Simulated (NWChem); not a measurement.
System meant: GaPH6O2; SMILES of its parts P.[OH][GaH][OH]

The following NWChem deck was run.

```
start job
memory heap 200 mb stack 900 mb global 1100 mb
geometry units angstroms noautoz
  Ga    -0.090465    -0.689334     0.372568
  H     -0.015476    -0.823453     1.926562
  O      1.115798    -1.398626    -0.764028
  H      1.869476    -1.810070    -0.331384
  O     -1.677648    -0.411759    -0.447735
  H     -1.666117    -0.737519    -1.354128
  P      0.222643     1.915194    -0.072637
  H     -0.898318     2.663520     0.367668
  H      0.088745     2.163831    -1.461899
  H      1.225383     2.888030     0.201087
end
basis spherical
  Ga library def2-svp
  H library def2-svp
  O library def2-svp
  P library def2-svp
end
dft
  xc xpbe96 cpbe96
  iterations 4
  mulliken
end
task dft energy
```

End of the output:

```
    Atom       Charge   Shell Charges
 -----------   ------   -------------------------------------------------------
    1 Ga  31    31.04   2.00  2.00  1.93  0.66  0.29  5.99  5.84  1.07  0.68  7.77  2.05  0.77
    2 H    1     1.09   0.60  0.47  0.02
    3 O    8     8.15   1.97  0.88  0.61  2.63  2.05  0.01
    4 H    1     0.93   0.57  0.18  0.18
    5 O    8     8.22   1.97  0.89  0.61  2.70  2.04  0.01
    6 H    1     0.92   0.56  0.17  0.19
    7 P   15    14.57   2.00  1.94  0.87  0.47  5.80  1.55  1.81  0.13
    8 H    1     1.02   0.63  0.35  0.05
    9 H    1     1.02   0.63  0.35  0.05
   10 H    1     1.04   0.64  0.36  0.05

 center of mass
 --------------
 x =  -0.01339583 y =  -0.09869413 z =   0.04066659

 moments of inertia (a.u.)
 ------------------
         835.880171325719          -0.000000000000          -0.000000000000
          -0.000000000000         376.314314108083           0.000000000002
          -0.000000000000           0.000000000002         998.037337791399

     Multipole analysis of the density
     ---------------------------------

     L   x y z        total         alpha         beta         nuclear
     -   - - -        -----         -----         ----         -------
     0   0 0 0     -0.000000    -34.000000    -34.000000     68.000000

     1   1 0 0      0.695051      0.347525      0.347525      0.000000
     1   0 1 0      0.915196      0.457598      0.457598     -0.000000
     1   0 0 1     -0.118601     -0.059300     -0.059300     -0.000000

     2   2 0 0    -32.893027    -91.252573    -91.252573    149.612119
     2   1 1 0     -0.485698      1.020389      1.020389     -2.526475
     2   1 0 1      2.048458     -0.323627     -0.323627      2.695712
     2   0 2 0    -26.601181   -211.996732   -211.996732    397.392282
     2   0 1 1     -0.534669     -0.438654     -0.438654      0.342639
     2   0 0 2    -31.952175    -49.186155    -49.186155     66.420135

 ------------------------------------------------------------------------
 dft energy failed                                                                                  0
 ------------------------------------------------------------------------
 ------------------------------------------------------------------------
  current input line :
    26: task dft energy
 ------------------------------------------------------------------------
 ------------------------------------------------------------------------
 This type of error is most commonly associated with calculations not reaching convergence criteria
 ------------------------------------------------------------------------
 For more information see the NWChem manual at https://nwchemgit.github.io

0:dft energy failed:Received an Error in Communication
```

**Question.** Find the fault in this run and fix the input.

**Answer.** Convergence was not reached. Cause: the SCF was allowed too few iterations. This input runs:
```
start job
memory heap 200 mb stack 900 mb global 1100 mb
geometry units angstroms noautoz
  Ga    -0.090465    -0.689334     0.372568
  H     -0.015476    -0.823453     1.926562
  O      1.115798    -1.398626    -0.764028
  H      1.869476    -1.810070    -0.331384
  O     -1.677648    -0.411759    -0.447735
  H     -1.666117    -0.737519    -1.354128
  P      0.222643     1.915194    -0.072637
  H     -0.898318     2.663520     0.367668
  H      0.088745     2.163831    -1.461899
  H      1.225383     2.888030     0.201087
end
basis spherical
  * library def2-svp
end
dft
  xc xpbe96 cpbe96
  iterations 150
  mulliken
end
task dft energy
```
It converges to -2419.20793 Ha (PBE/def2-SVP).
